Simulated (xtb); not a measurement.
xtb input:

```bash
xtb mol.xyz --gfn 2 --ohess tight --chrg 0 --uhf 1
```
mol.xyz:
```
20

C     -1.31163172    -0.38001762     1.40106088
C     -0.63353330    -0.39415782    -0.03703161
C     -1.02125012     0.95766913    -0.73299696
C     -1.21409900    -1.54957634    -0.83323159
C      0.92453098    -0.58108418     0.03019545
C      1.68455072     0.44024234     0.79357974
C      2.54004375     1.31084952     0.27676417
H     -0.93342510     0.49045469     1.99832943
H     -2.40402939    -0.31386046     1.34566408
H     -2.10452223     1.06289489    -0.82445480
H     -0.65884307     1.78566598    -0.16380843
H     -0.50827200     1.01248584    -1.74339852
H     -2.36766488    -1.46473770    -0.91144675
H     -1.00237471    -2.52686954    -0.40286068
H     -0.85788314    -1.57095968    -1.87737623
H      1.12592439    -1.55421415     0.55628665
H      1.29815343    -0.63105199    -0.94790644
H      1.44040968     0.49971937     1.88983466
H      3.05847933     2.01210522     0.85799283
H      2.75791172     1.29068671    -0.80458629
```

Task: Which total energy does the run end on?

Result: -21.50416 Eh (GFN2-xTB).
